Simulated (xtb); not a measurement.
xtb input (GFN1-xTB):

```bash
xtb mol.xyz --gfn 1 --sp --chrg 0 --uhf 1
```
mol.xyz:
```
2

K     -0.00000000    -0.00000000    -0.65261744
O      0.00000000     0.00000000     1.54996642
```

Output:

```
           -------------------------------------------------
          |                Calculation Setup                |
           -------------------------------------------------

           -------------------------------------------------
          |                 G F N 1 - x T B                 |
           -------------------------------------------------

        Reference                      10.1021/acs.jctc.7b00118
      * Hamiltonian:
        H0-scaling (s, p, d)           1.850000    2.250000    2.000000
        zeta-weighting                 0.000000
      * Dispersion:
        s8                             2.400000
        a1                             0.630000
        a2                             5.000000
        s9                             0.000000
      * Repulsion:
        kExp                           1.500000
        rExp                           1.000000
      * Coulomb:
        alpha                          2.000000
        third order                    atomic
        anisotropic                    false
      * Halogen bond correction:
        rad-scale                      1.300000
        damping                        0.440000

          ...................................................
          :                      SETUP                      :
          :.................................................:
          :  # basis functions                   8          :
          :  # atomic orbitals                   8          :
          :  # shells                            4          :
          :  # electrons                         7          :
          :  # halogen bonds                     0          :
          :  max. iterations                   250          :
          :  Hamiltonian                  GFN1-xTB          :
          :  restarted?                      false          :
          :  GBSA solvation                  false          :
          :  PC potential                    false          :
          :  electronic temp.          300.0000000     K    :
          :  accuracy                    1.0000000          :
          :  -> integral cutoff          0.2500000E+02      :
          :  -> integral neglect         0.1000000E-07      :
          :  -> SCF convergence          0.1000000E-05 Eh   :
          :  -> wf. convergence          0.2000000E-04 e    :
          :  Broyden damping             0.4000000          :
          :  net charge                          0          :
          :  unpaired electrons                  1          :
          ...................................................

 iter      E             dE          RMSdq      gap      omega  full diag
   1     -4.7421888 -0.474219E+01  0.744E+00    1.39       0.0  T
   2     -4.8718866 -0.129698E+00  0.336E+00    5.97       1.0  T
   3     -4.8768002 -0.491364E-02  0.209E+00    5.00       1.0  T
   4     -4.8758894  0.910887E-03  0.912E-01    3.79       1.0  T
   5     -4.8777849 -0.189553E-02  0.452E-02    4.46       1.6  T
   6     -4.8777857 -0.788451E-06  0.410E-02    4.46       1.7  T
   7     -4.8777889 -0.322044E-05  0.139E-03    4.43      50.9  T
   8     -4.8777889 -0.419175E-08  0.126E-04    4.43     560.2  T
   9     -4.8777889 -0.304867E-10  0.430E-07    4.43  100000.0  T

   *** convergence criteria satisfied after 9 iterations ***

         #    Occupation            Energy/Eh            Energy/eV
      -------------------------------------------------------------
         1        2.0000           -0.6192523             -16.8507
         2        1.9722           -0.3894608             -10.5978
         3        1.9722           -0.3894608             -10.5978
         4        1.0556           -0.3833918             -10.4326 (HOMO)
         5                         -0.2206995              -6.0055 (LUMO)
         6                         -0.1470722              -4.0020
         7                         -0.1470722              -4.0020
         8                         -0.0184593              -0.5023
      -------------------------------------------------------------
                  HL-Gap            0.1626923 Eh            4.4271 eV
             Fermi-level           -0.3440645 Eh           -9.3625 eV

 SCC (total)                   0 d,  0 h,  0 min,  0.001 sec
 SCC setup                      ...        0 min,  0.000 sec (  5.558%)
 Dispersion                     ...        0 min,  0.000 sec (  2.833%)
 classical contributions        ...        0 min,  0.000 sec (  1.214%)
 integral evaluation            ...        0 min,  0.000 sec ( 15.889%)
 iterations                     ...        0 min,  0.000 sec ( 53.651%)
 molecular gradient             ...        0 min,  0.000 sec ( 13.592%)
 printout                       ...        0 min,  0.000 sec (  6.613%)

         :::::::::::::::::::::::::::::::::::::::::::::::::::::
         ::                     SUMMARY                     ::
         :::::::::::::::::::::::::::::::::::::::::::::::::::::
         :: total energy              -4.875232541676 Eh    ::
         :: gradient norm              0.014385252186 Eh/a0 ::
         :: HOMO-LUMO gap              4.427084165327 eV    ::
         ::.................................................::
         :: SCC energy                -4.877788896138 Eh    ::
         :: -> electrostatic           0.089648765490 Eh    ::
         :: repulsion energy           0.002701221790 Eh    ::
         :: dispersion energy         -0.000144867329 Eh    ::
         :: halogen bond corr.         0.000000000000 Eh    ::
         :: add. restraining           0.000000000000 Eh    ::
         :: total charge               0.000000000000 e     ::
         :::::::::::::::::::::::::::::::::::::::::::::::::::::

           -------------------------------------------------
          |                Property Printout                |
           -------------------------------------------------

    * Orbital Energies and Occupations

         #    Occupation            Energy/Eh            Energy/eV
      -------------------------------------------------------------
         1        2.0000           -0.6192523             -16.8507
         2        1.9722           -0.3894608             -10.5978
         3        1.9722           -0.3894608             -10.5978
         4        1.0556           -0.3833918             -10.4326 (HOMO)
         5                         -0.2206995              -6.0055 (LUMO)
         6                         -0.1470722              -4.0020
         7                         -0.1470722              -4.0020
         8                         -0.0184593              -0.5023
      -------------------------------------------------------------
                  HL-Gap            0.1626923 Eh            4.4271 eV
             Fermi-level           -0.3440645 Eh           -9.3625 eV

  Mulliken/CM5 charges         n(s)   n(p)   n(d)
     1K     0.63488  0.90992   0.049  0.316  0.000
     2O    -0.63488 -0.90992   1.802  4.833  0.000

Wiberg/Mayer (AO) data.
largest (>0.10) Wiberg bond orders for each atom

 ---------------------------------------------------------------------------
     #   Z sym  total        # sym  WBO       # sym  WBO       # sym  WBO
 ---------------------------------------------------------------------------
     1  19 K    0.672 --     2 O    0.672
     2   8 O    0.672 --     1 K    0.672
 ---------------------------------------------------------------------------

Topologies differ in total number of bonds
Writing topology from bond orders to xtbtopo.mol

 dipole moment from electron density (au)
     X       Y       Z
  -0.0000  -0.0000  -3.5214  total (Debye):    8.951

           -------------------------------------------------
          | TOTAL ENERGY               -4.875232541676 Eh   |
Note: The following floating-point exceptions are signalling: IEEE_DENORMAL
normal termination of xtb
          | GRADIENT NORM               0.014385252186 Eh/α |
          | HOMO-LUMO GAP               4.427084165327 eV   |
           -------------------------------------------------

------------------------------------------------------------------------
------------------------------------------------------------------------
 total:
 SCF:
```
